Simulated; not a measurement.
Start from `C=C1[SiH2][Se]1` and change one element to get `C=C1[SiH2]S1`.

PBE0-D4/def2-TZVP geometries, multiplicity 1.

Scalar relativity is left out up to krypton.

```csv
property,`C=C1[SiH2][Se]1`
HOMO energy (B3LYP/def2-TZVPP) / eV,-6.23
HOMO energy (PBE/def2-TZVPP) / eV,-5.47
HOMO–LUMO gap (B3LYP/def2-TZVPP) / eV,5.20
HOMO energy (ωB97M-V/def2-TZVPP) / eV,-8.50
zero-point energy (PBE0-D4/def2-TZVP) / kJ/mol,128.9
HOMO–LUMO gap (ωB97M-V/def2-TZVPP) / eV,9.42
```

What does the change do to each property? (An estimate is asked.)

The calculation gave: 
```csv
property,`C=C1[SiH2]S1`,shift
HOMO energy (B3LYP/def2-TZVPP) / eV,-6.39,-0.16
HOMO energy (PBE/def2-TZVPP) / eV,-5.59,-0.12
HOMO–LUMO gap (B3LYP/def2-TZVPP) / eV,5.49,0.29
HOMO energy (ωB97M-V/def2-TZVPP) / eV,-8.68,-0.18
zero-point energy (PBE0-D4/def2-TZVP) / kJ/mol,131.0,2.1
HOMO–LUMO gap (ωB97M-V/def2-TZVPP) / eV,9.75,0.33
```

With PBE0 the HOMO falls by 0.16 eV and the LUMO rises by 0.14 eV, so the gap widens by about 0.30 eV. PBE moves the HOMO by -0.12 eV and ωB97M-V by -0.18 eV.

B3LYP here is the variant with VWN-RPA as its local correlation; programs differ in this.

Spin–orbit coupling is left out; it splits and shifts lone-pair levels of the heavy atoms by tenths of an eV.

Positive LUMOs are unbound, so they and the gaps depend on the basis.

Wall-clock times of runs on species here (8 atoms): PBE0-D4/def2-TZVPP single point (2 runs), 3.4 to 6 s each; B97M-V/def2-TZVPP single point (2 runs), 11 to 18 s each; PBE0-D4/def2-TZVP relaxation (2 runs), 25 to 46 s each; PBE0-D4/def2-TZVP vibrational analysis (2 runs), 2.2 to 3.5 min each. They ran on 2 threads of Arm Neoverse V1. The hosts were shared, and the program was a development build.
